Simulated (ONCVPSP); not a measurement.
# Pseudopotential generation for Er (Z = 68): ONCV, PBEsol, scalar-relativistic.

* Element: Er (Z = 68)
* Generator: ONCVPSP 4.0.1
* Type: optimised norm-conserving Vanderbilt (ONCV)
* Functional: PBEsol
* Relativity: scalar-relativistic
* Frozen core: [Kr]
* Valence charge: 32
* Reference configuration: 4d10 4f12 5s2 5p6 5d0.5 6s1.5
* Partial waves: 5s+6s: rc 1.65 bohr, ncon 4, nbas 7, qcut 5.7 1/bohr, 3 projectors, debl 0.6 Ha; 5p: rc 1.85 bohr, ncon 5, nbas 9, qcut 6.4 1/bohr, 2 projectors, debl 2 Ha; 4d+5d: rc 1.15 bohr, ncon 3, nbas 8, qcut 12.6 1/bohr, 2 projectors; 4f: rc 0.65 bohr, ncon 5, nbas 8, qcut 17.5 1/bohr, 3 projectors, debl 2.1 Ha
* Local potential: polynomial inside 0.55 bohr (lpopt 5, dvloc0 4 Ha)
* Core correction: Teter function, fcfact 4, rcfact 1.2

All-electron outer shells of the reference configuration (PBEsol, scalar-relativistic, ld1.x):

```
shell  level (eV)  outermost node (bohr)  outermost maximum (bohr)
   4p     -313.93                   0.27                      0.49
   4d     -164.92                   0.25                      0.51
   5s      -51.55                   0.60                      1.11
   5p      -26.09                   0.65                      1.28
   6s       -3.77                   1.52                      3.38
   4f       -2.86                      –                      0.51
   5d       -0.82                   0.73                      2.16
```

What the tests gave:

```
Cutoffs needed             : 618 Ha and 934 Ha (the cutoffs (Ha) at which the residual kinetic energy of the hardest occupied pseudo-wave falls to 1 and 0.1 mHa per electron)
Ghost test                 : ghosts flagged at negative energy: s at -922.9 eV, p at -425.0 eV, f at -1011.2 eV; GHOST(+) flags only above 600 eV; a true bound ghost makes a file unfit for plane-wave use
Configuration tests        : tests left out (the all-electron energies of this program are off by 10 to 40 meV for near-neutral 4f atoms)
rms error of d²Exc/dni dnj : 3.04 mHa without and 2.46 mHa with the model core
```

Generation and tests took about 7.3 s on one core of a shared server CPU.
